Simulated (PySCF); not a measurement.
PySCF job for H3P2, SMILES [PH]P, multiplicity 2, CAM-B3LYP/def2-TZVPD. The structure is a stationary point at r2SCAN-D4/def2-TZVP. The isomer is the one that the SMILES or the coordinates give; other isomers of the formula were not compared.

```python
import numpy as np
from pyscf import gto, scf, dft, lo
from pyscf.data import radii
from pyscf.prop.polarizability import uks as pol

mol = gto.M(
    atom='''
    P     0.96296320   -0.43315953    0.41196808
    P    -0.88571822    0.31482559   -0.45443574
    H     1.67277871    0.73448321    0.00869416
    H    -1.05524048    1.50521905    0.30217124
    H    -1.77621301   -0.46469308    0.32614961
    ''',
    basis='def2-TZVPD',
    charge=0,
    spin=1,
    max_memory=1600,
    verbose=4,
)
mf = dft.UKS(mol, xc='cam-b3lyp').density_fit(auxbasis='def2-universal-jkfit')
mf.grids.level = 3
mf.conv_tol = 1e-10
mf.max_cycle = 100
mf.kernel()
fine, coarse = mf.grids, dft.Grids(mol).set(level=1).build(with_non0tab=True)
for _ in range(3):  # follow internal instabilities
    mf.grids = coarse
    mo, _, stable, _ = mf.stability(return_status=True, nroots=4)
    mf.grids = fine
    if stable:
        break
    mf.kernel(mf.make_rdm1(mo, mf.mo_occ))
mf.analyze()

# [left out here: the lines that compute and print the populations, bond orders and multipoles]
```

Program output:

```
PySCF version 2.14.0

[INPUT] verbose = 4
[INPUT] num. atoms = 5
[INPUT] num. electrons = 33
[INPUT] charge = 0
[INPUT] spin (= nelec alpha-beta = 2S) = 1
[INPUT] symmetry False subgroup None
[INPUT] Mole.unit = angstrom
[INPUT] Symbol           X                Y                Z      unit          X                Y                Z       unit  Magmom
[INPUT]  1 P      0.962963200000  -0.433159530000   0.411968080000 AA    1.819736716035  -0.818552879945   0.778506843263 Bohr   0.0
[INPUT]  2 P     -0.885718220000   0.314825590000  -0.454435740000 AA   -1.673764859337   0.594934142105  -0.858759089814 Bohr   0.0
[INPUT]  3 H      1.672778710000   0.734483210000   0.008694160000 AA    3.161093628903   1.387972109991   0.016429581283 Bohr   0.0
[INPUT]  4 H     -1.055240480000   1.505219050000   0.302171240000 AA   -1.994115502755   2.844451761978   0.571020886320 Bohr   0.0
[INPUT]  5 H     -1.776213010000  -0.464693080000   0.326149610000 AA   -3.356556127789  -0.878142653181   0.616333438534 Bohr   0.0

nuclear repulsion = 80.8434227126748
number of shells = 45
number of NR pGTOs = 171
number of NR cGTOs = 113
basis = def2-TZVPD
ecp = {}


[settings echo left out]
init E= -684.355356168648
  alpha nocc = 17  HOMO = -0.191944738313964  LUMO = -0.0142308480756768
  beta  nocc = 16  HOMO = -0.292033391511447  LUMO = -0.191944738313966

WARN: HOMO -0.191944738313964 >= LUMO -0.191944738313966

cycle= 1 E= -684.489161884097  delta_E= -0.134  |g|= 0.114  |ddm|= 1.14
  alpha nocc = 17  HOMO = -0.271147093802595  LUMO = 0.0193483953459186
  beta  nocc = 16  HOMO = -0.316852124378661  LUMO = -0.0784931299145253
  HOMO = -0.271147093803  LUMO = -0.0784931299145  gap/eV = 5.24238
cycle= 2 E= -684.498131632295  delta_E= -0.00897  |g|= 0.0538  |ddm|= 0.14
  alpha nocc = 17  HOMO = -0.27904014879061  LUMO = 0.0229158027085873
  beta  nocc = 16  HOMO = -0.316715254719035  LUMO = -0.0799065458945432
  HOMO = -0.279040148791  LUMO = -0.0799065458945  gap/eV = 5.41870
[...]
MO #108 energy= 7.47827357559352   | 7.48202548365341   occ= 0 | 0
MO #109 energy= 7.52052947730128   | 7.52191085350308   occ= 0 | 0
MO #110 energy= 7.59974370574514   | 7.60184759781809   occ= 0 | 0
MO #111 energy= 7.66520061315985   | 7.66937539549672   occ= 0 | 0
MO #112 energy= 14.0970796939403   | 14.1058436699673   occ= 0 | 0
MO #113 energy= 14.4358299165718   | 14.4367323793343   occ= 0 | 0

To work with the spin densities directly, `use mulliken_meta_spin()` only printing them here.

 ** Mulliken spin pop alpha/beta on meta-lowdin orthogonal AOs **
 ** Mulliken Spin Density (per AO)  **
spin_pop of  0 P 1s        0.00000
spin_pop of  0 P 2s        0.00038
spin_pop of  0 P 3s        0.02240
spin_pop of  0 P 4s       -0.00016
spin_pop of  0 P 5s       -0.00002
spin_pop of  0 P 6s       -0.00000
spin_pop of  0 P 2px       0.00000
spin_pop of  0 P 2py       0.00001
spin_pop of  0 P 2pz       0.00009
spin_pop of  0 P 3px       0.04004
spin_pop of  0 P 3py       0.13608
spin_pop of  0 P 3pz       0.72590
spin_pop of  0 P 4px       0.00017
spin_pop of  0 P 4py       0.00015
spin_pop of  0 P 4pz       0.00075
spin_pop of  0 P 5px       0.00001
spin_pop of  0 P 5py       0.00004
spin_pop of  0 P 5pz       0.00009
spin_pop of  0 P 6px       0.00000
spin_pop of  0 P 6py      -0.00001
spin_pop of  0 P 6pz       0.00007
spin_pop of  0 P 3dxy      0.00029
spin_pop of  0 P 3dyz      0.00162
spin_pop of  0 P 3dz^2     0.00065
spin_pop of  0 P 3dxz     -0.00001
spin_pop of  0 P 3dx2-y2    0.00005
spin_pop of  0 P 4dxy     -0.00001
spin_pop of  0 P 4dyz      0.00000
spin_pop of  0 P 4dz^2     0.00001
spin_pop of  0 P 4dxz     -0.00001
spin_pop of  0 P 4dx2-y2    0.00000
spin_pop of  0 P 5dxy      0.00001
spin_pop of  0 P 5dyz      0.00001
spin_pop of  0 P 5dz^2     0.00011
spin_pop of  0 P 5dxz      0.00009
spin_pop of  0 P 5dx2-y2    0.00001
spin_pop of  0 P 4f-3      0.00001
spin_pop of  0 P 4f-2     -0.00004
spin_pop of  0 P 4f-1     -0.00004
spin_pop of  0 P 4f+0     -0.00015
spin_pop of  0 P 4f+1     -0.00009
spin_pop of  0 P 4f+2     -0.00005
spin_pop of  0 P 4f+3      0.00001
spin_pop of  1 P 1s        0.00000
spin_pop of  1 P 2s        0.00024
spin_pop of  1 P 3s        0.01772
spin_pop of  1 P 4s        0.00038
spin_pop of  1 P 5s       -0.00000
spin_pop of  1 P 6s        0.00001
spin_pop of  1 P 2px      -0.00000
spin_pop of  1 P 2py      -0.00000
spin_pop of  1 P 2pz       0.00001
spin_pop of  1 P 3px      -0.00889
spin_pop of  1 P 3py      -0.01114
spin_pop of  1 P 3pz       0.04107
spin_pop of  1 P 4px      -0.00005
spin_pop of  1 P 4py       0.00018
spin_pop of  1 P 4pz       0.00031
spin_pop of  1 P 5px       0.00006
spin_pop of  1 P 5py       0.00003
spin_pop of  1 P 5pz       0.00000
spin_pop of  1 P 6px      -0.00000
spin_pop of  1 P 6py       0.00000
spin_pop of  1 P 6pz       0.00003
spin_pop of  1 P 3dxy      0.00050
spin_pop of  1 P 3dyz      0.00003
spin_pop of  1 P 3dz^2    -0.00019
spin_pop of  1 P 3dxz      0.00153
spin_pop of  1 P 3dx2-y2   -0.00002
spin_pop of  1 P 4dxy     -0.00001
spin_pop of  1 P 4dyz      0.00002
spin_pop of  1 P 4dz^2    -0.00002
spin_pop of  1 P 4dxz     -0.00002
spin_pop of  1 P 4dx2-y2    0.00003
spin_pop of  1 P 5dxy      0.00001
spin_pop of  1 P 5dyz      0.00004
spin_pop of  1 P 5dz^2     0.00004
spin_pop of  1 P 5dxz      0.00013
spin_pop of  1 P 5dx2-y2    0.00001
spin_pop of  1 P 4f-3      0.00001
spin_pop of  1 P 4f-2     -0.00001
spin_pop of  1 P 4f-1     -0.00000
spin_pop of  1 P 4f+0     -0.00001
spin_pop of  1 P 4f+1      0.00005
spin_pop of  1 P 4f+2      0.00001
spin_pop of  1 P 4f+3      0.00001
spin_pop of  2 H 1s       -0.01533
spin_pop of  2 H 2s       -0.00004
spin_pop of  2 H 3s        0.00014
spin_pop of  2 H 2px       0.00010
spin_pop of  2 H 2py       0.00010
spin_pop of  2 H 2pz       0.00040
spin_pop of  2 H 3px       0.00005
spin_pop of  2 H 3py      -0.00000
spin_pop of  2 H 3pz       0.00008
spin_pop of  3 H 1s        0.03738
spin_pop of  3 H 2s        0.00015
spin_pop of  3 H 3s        0.00007
spin_pop of  3 H 2px       0.00010
spin_pop of  3 H 2py       0.00006
spin_pop of  3 H 2pz      -0.00021
spin_pop of  3 H 3px       0.00002
spin_pop of  3 H 3py       0.00010
spin_pop of  3 H 3pz       0.00004
spin_pop of  4 H 1s        0.00626
spin_pop of  4 H 2s        0.00005
spin_pop of  4 H 3s       -0.00001
spin_pop of  4 H 2px      -0.00001
spin_pop of  4 H 2py       0.00003
spin_pop of  4 H 2pz      -0.00012
spin_pop of  4 H 3px       0.00001
spin_pop of  4 H 3py       0.00001
spin_pop of  4 H 3pz       0.00003
 ** Mulliken Spin Density (per atom)  **
spin density of  0 P =      0.92846
spin density of  1 P =      0.04210
spin density of  2 H =     -0.01451
spin density of  3 H =      0.03770
spin density of  4 H =      0.00624
 ** Mulliken pop alpha/beta on meta-lowdin orthogonal AOs **
 ** Mulliken pop       alpha | beta **
pop of  0 P 1s        0.99999 | 0.99999
pop of  0 P 2s        0.99924 | 0.99886
pop of  0 P 3s        0.87874 | 0.85634
pop of  0 P 4s        0.00306 | 0.00322
pop of  0 P 5s        0.00012 | 0.00014
pop of  0 P 6s        0.00002 | 0.00002
pop of  0 P 2px       0.99990 | 0.99990
pop of  0 P 2py       0.99992 | 0.99990
pop of  0 P 2pz       0.99993 | 0.99984
pop of  0 P 3px       0.49368 | 0.45365
pop of  0 P 3py       0.68706 | 0.55098
pop of  0 P 3pz       0.89682 | 0.17091
pop of  0 P 4px       0.00347 | 0.00330
pop of  0 P 4py       0.00156 | 0.00142
pop of  0 P 4pz       0.00124 | 0.00049
pop of  0 P 5px       0.00034 | 0.00033
pop of  0 P 5py       0.00019 | 0.00015
pop of  0 P 5pz       0.00013 | 0.00005
pop of  0 P 6px       0.00003 | 0.00003
pop of  0 P 6py       0.00010 | 0.00011
pop of  0 P 6pz       0.00011 | 0.00005
pop of  0 P 3dxy      0.00439 | 0.00410
pop of  0 P 3dyz      0.00458 | 0.00296
pop of  0 P 3dz^2     0.00355 | 0.00291
pop of  0 P 3dxz      0.00332 | 0.00333
pop of  0 P 3dx2-y2    0.00295 | 0.00290
pop of  0 P 4dxy      0.00055 | 0.00056
pop of  0 P 4dyz      0.00013 | 0.00012
pop of  0 P 4dz^2     0.00015 | 0.00014
pop of  0 P 4dxz      0.00020 | 0.00022
pop of  0 P 4dx2-y2    0.00015 | 0.00015
pop of  0 P 5dxy      0.00016 | 0.00015
pop of  0 P 5dyz      0.00006 | 0.00006
pop of  0 P 5dz^2     0.00015 | 0.00004
pop of  0 P 5dxz      0.00016 | 0.00006
pop of  0 P 5dx2-y2    0.00011 | 0.00011
pop of  0 P 4f-3      0.00012 | 0.00011
pop of  0 P 4f-2      0.00004 | 0.00009
pop of  0 P 4f-1      0.00004 | 0.00008
pop of  0 P 4f+0      0.00020 | 0.00034
pop of  0 P 4f+1      0.00004 | 0.00013
pop of  0 P 4f+2      0.00006 | 0.00011
pop of  0 P 4f+3      0.00023 | 0.00022
pop of  1 P 1s        0.99998 | 0.99998
pop of  1 P 2s        0.99885 | 0.99861
pop of  1 P 3s        0.79357 | 0.77585
pop of  1 P 4s        0.00265 | 0.00227
pop of  1 P 5s        0.00028 | 0.00028
pop of  1 P 6s        0.00007 | 0.00006
pop of  1 P 2px       0.99990 | 0.99990
pop of  1 P 2py       0.99990 | 0.99990
pop of  1 P 2pz       0.99992 | 0.99992
pop of  1 P 3px       0.46757 | 0.47646
pop of  1 P 3py       0.45882 | 0.46996
pop of  1 P 3pz       0.75442 | 0.71335
pop of  1 P 4px       0.00361 | 0.00367
pop of  1 P 4py       0.00424 | 0.00405
pop of  1 P 4pz       0.00081 | 0.00050
pop of  1 P 5px       0.00029 | 0.00023
pop of  1 P 5py       0.00043 | 0.00040
pop of  1 P 5pz       0.00012 | 0.00012
pop of  1 P 6px       0.00003 | 0.00004
pop of  1 P 6py       0.00006 | 0.00006
pop of  1 P 6pz       0.00013 | 0.00010
pop of  1 P 3dxy      0.00394 | 0.00344
pop of  1 P 3dyz      0.00583 | 0.00580
pop of  1 P 3dz^2     0.00185 | 0.00203
pop of  1 P 3dxz      0.00680 | 0.00527
pop of  1 P 3dx2-y2    0.00263 | 0.00265
pop of  1 P 4dxy      0.00061 | 0.00062
pop of  1 P 4dyz      0.00039 | 0.00037
pop of  1 P 4dz^2     0.00002 | 0.00005
pop of  1 P 4dxz      0.00023 | 0.00024
pop of  1 P 4dx2-y2    0.00055 | 0.00052
pop of  1 P 5dxy      0.00009 | 0.00008
pop of  1 P 5dyz      0.00016 | 0.00012
pop of  1 P 5dz^2     0.00009 | 0.00006
pop of  1 P 5dxz      0.00020 | 0.00006
pop of  1 P 5dx2-y2    0.00009 | 0.00008
pop of  1 P 4f-3      0.00048 | 0.00047
pop of  1 P 4f-2      0.00002 | 0.00003
pop of  1 P 4f-1      0.00001 | 0.00002
pop of  1 P 4f+0      0.00051 | 0.00052
pop of  1 P 4f+1      0.00011 | 0.00006
pop of  1 P 4f+2      0.00003 | 0.00003
pop of  1 P 4f+3      0.00014 | 0.00013
pop of  2 H 1s        0.48252 | 0.49786
pop of  2 H 2s        0.00252 | 0.00257
pop of  2 H 3s        0.00051 | 0.00038
pop of  2 H 2px       0.00091 | 0.00081
pop of  2 H 2py       0.00113 | 0.00103
pop of  2 H 2pz       0.00056 | 0.00015
pop of  2 H 3px       0.00019 | 0.00014
pop of  2 H 3py       0.00070 | 0.00070
pop of  2 H 3pz       0.00034 | 0.00026
pop of  3 H 1s        0.50666 | 0.46928
pop of  3 H 2s        0.00242 | 0.00227
pop of  3 H 3s        0.00061 | 0.00054
pop of  3 H 2px       0.00034 | 0.00024
pop of  3 H 2py       0.00156 | 0.00151
pop of  3 H 2pz       0.00060 | 0.00081
pop of  3 H 3px       0.00045 | 0.00043
pop of  3 H 3py       0.00021 | 0.00011
pop of  3 H 3pz       0.00049 | 0.00045
pop of  4 H 1s        0.49351 | 0.48725
pop of  4 H 2s        0.00237 | 0.00232
pop of  4 H 3s        0.00050 | 0.00051
pop of  4 H 2px       0.00103 | 0.00104
pop of  4 H 2py       0.00060 | 0.00057
pop of  4 H 2pz       0.00064 | 0.00076
pop of  4 H 3px       0.00028 | 0.00027
pop of  4 H 3py       0.00044 | 0.00043
pop of  4 H 3pz       0.00050 | 0.00048
In total            17.00000 | 16.00000
 [note: PySCF takes these on meta-Lowdin orbitals]
 ** Mulliken atomic charges   ( Nelec_alpha | Nelec_beta ) **
charge of  0P =     -0.04553  (     7.98700      7.05853 )
charge of  1P =      0.02128  (     7.51041      7.46831 )
charge of  2H =      0.00674  (     0.48938      0.50388 )
charge of  3H =      0.01102  (     0.51334      0.47564 )
charge of  4H =      0.00649  (     0.49987      0.49363 )
Dipole moment(X, Y, Z, Debye): -0.36705,  0.64414,  0.34825
Mulliken charges [-0.0615 -0.1303  0.0523  0.075   0.0646] spin [ 0.948   0.0285 -0.0235  0.039   0.008 ]
lowdin charges [ 0.2871  0.302  -0.2392 -0.1691 -0.1809] spin [0.7718 0.1453 0.0487 0.0297 0.0045]
meta_lowdin charges [-0.0455  0.0213  0.0067  0.011   0.0065] spin [ 0.9285  0.0421 -0.0145  0.0377  0.0062]
bond order P1-P2: Mayer 1.218, Wiberg (Lowdin) 1.865
bond order P1-H3: Mayer 0.979, Wiberg (Lowdin) 1.342
bond order P2-H3: Mayer 0.017, Wiberg (Lowdin) 0.253
bond order P1-H4: Mayer 0.025, Wiberg (Lowdin) 0.201
bond order P2-H4: Mayer 0.956, Wiberg (Lowdin) 1.172
bond order P1-H5: Mayer 0.010, Wiberg (Lowdin) 0.202
bond order P2-H5: Mayer 0.979, Wiberg (Lowdin) 1.187
bond order H4-H5: Mayer -0.002, Wiberg (Lowdin) 0.163
dipole / D [-0.3671  0.6441  0.3482] traceless quadrupole (Buckingham) / D A [[ 1.6421  1.8411 -1.7221]
 [ 1.8411  0.9551  0.8513]
 [-1.7221  0.8513 -2.5972]]
ESP charges [-0.125  -0.1628  0.1022  0.0761  0.1095]
Isotropic polarizability 57.5263190103
Polarizability anisotropy 18.938623179
 [note: both in bohr^3. This anisotropy is formed from the diagonal elements alone (xx 70.12, yy 51.97, zz 50.49) and depends on the axes; it leaves out xy -7.23, xz 7.86 and yz -3.61, so the true, rotation-invariant anisotropy is larger]
```

The calculation finished and met its thresholds.

Cost: very roughly 70 core-seconds.
